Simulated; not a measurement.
The numbers below are computed, except where a source is named.
Species: Pm+. Configuration: [Xe] 4f5.25 6s0.75 (fractional occupations, a model configuration).

Code: a radial shooting solver on a logarithmic mesh with Libxc functionals. Model: scalar-relativistic Kohn-Sham, revPBE, spin-polarised, spherical densities, finite nucleus; open shells are filled with parallel spins first (spin-orbit coupling, left out, can overturn this in heavy ions); Fermi nuclear charge, rms radius 4.962 fm.

Energy parts (hartree):
| part | energy |
|---|---|
| total | -10020.2062 |
| kinetic | 10686.3817 |
| electron-nucleus | -24355.0335 |
| Hartree | 3877.5272 |
| exchange-correlation | -229.0816 |

Orbitals (lengths in bohr, moments of r in powers of bohr; <r^-3> diverges for s and p1/2):
\begin{tabular}{lrrr}
orbital & occ. & eigenvalue (hartree) & <r^-3> \\ \hline
1s up & 1 & -1654.550 & - \\
1s down & 1 & -1654.550 & - \\
2s up & 1 & -269.1159 & - \\
2s down & 1 & -269.1153 & - \\
2p up & 3 & -240.3412 & 9576 \\
2p down & 3 & -240.3408 & 9576 \\
3s up & 1 & -58.79516 & - \\
3s down & 1 & -58.74156 & - \\
3p up & 3 & -49.75857 & 1964 \\
3p down & 3 & -49.70518 & 1967 \\
3d up & 5 & -37.37059 & 267.4 \\
3d down & 5 & -37.32957 & 267.9 \\
4s up & 1 & -11.84695 & - \\
4s down & 1 & -11.70621 & - \\
4p up & 3 & -8.88423 & 428.9 \\
4p down & 3 & -8.74256 & 429.0 \\
4d up & 5 & -4.70023 & 48.22 \\
4d down & 5 & -4.55698 & 48.21 \\
5s up & 1 & -1.74285 & - \\
5s down & 1 & -1.65117 & - \\
5p up & 3 & -1.03706 & 56.92 \\
5p down & 3 & -0.96569 & 53.59 \\
6s up & 0.75 & -0.29972 & - \\
4f up & 5.25 & -0.27559 & 5.422 \\
4f down & 0 & -0.15192 & 5.026 \\
\end{tabular}

The highest occupied level is 4f up at -7.499 eV. The spin density at the nucleus is 18.99 e/bohr^3 (1s 0.08, 2s -0.34, 3s -8.58, 4s -0.07, 5s 9.64, 6s 18.26).

The run behind this took 0.23 s (wall time) on one thread (processor not recorded).
